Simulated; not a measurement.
An input meant for BBr₃ (charge 0, singlet).

```yaml
crystal:
  periodic: [false, false, false]
  atoms:
    - {symbol: B, position_ang: [-0.000017, 0.000009, 0.001485]}
    - {symbol: Br, position_ang: [1.898831, -0.027600, 0.013840]}
    - {symbol: Br, position_ang: [-0.925420, 1.658216, -0.016440]}
    - {symbol: Br, position_ang: [-0.973395, -1.630615, 0.001115]}
basis:
  gaussian: {orbitals: pcseg-2, final_grid: {core_spheres: 5, valence_spheres: 4, degree: 11}}
hamiltonian: {xc: {name: CCSD(T)}, dispersion: d4}
scf: {lower_state_search: full}
```

```sh
$ dft run in.yaml --threads 2 --pin off --events-out ev --progress --plain --max-ram 4352MiB
```

It prints (some lines left out):

```
Error: YAML parse error: error: line 10 column 19: hamiltonian.xc: no functional is named "CCSD(T)"; the names, which are not case-sensitive, are SVWN5, SPW92, PBE, PBE0, PBEsol, revPBE, revPBE0, RPBE, rPW86-PBE, HSE06, wPBEh, LC-wPBE, HISS, HF, BLYP, B3LYP, B3LYP5, BHLYP, CAM-B3LYP, r2SCAN, r2SCANh, r2SCAN0, r2SCAN50, B97, wB97, wB97X, wB97X-V, B97M-V, wB97M-V, B2PLYP, B2GP-PLYP, PBE0-DH, PBE-QIDH
  --> <input>:10:19
   |
 8 | basis:
 9 |   gaussian: {orbitals: pcseg-2, final_grid: {core_spheres: 5, valence_spheres: 4, d…
10 | hamiltonian: {xc: {name: CCSD(T)}, dispersion: d4}
   |                   ^ hamiltonian.xc: no functional is named "CCSD(T)"; the names, which are not case-sensitive, are SVWN5, SPW92, PBE, PBE0, PBEsol, revPBE, revPBE0, RPBE, rPW86-PBE, HSE06, wPBEh, LC-wPBE, HISS, HF, BLYP, B3LYP, B3LYP5, BHLYP, CAM-B3LYP, r2SCAN, r2SCANh, r2SCAN0, r2SCAN50, B97, wB97, wB97X, wB97X-V, B97M-V, wB97M-V, B2PLYP, B2GP-PLYP, PBE0-DH, PBE-QIDH
11 | scf: {lower_state_search: full}
   |
```

Q: Something in this input is off. What?

A: The method's name isn't one that the program takes here. The input was rejected before any iteration.

Run time: the run behind this (4 atoms in its input) lasted 0.05 s of wall time on 2 threads of Intel Xeon Platinum 8488C. The host was shared with other jobs. The program was a development build.
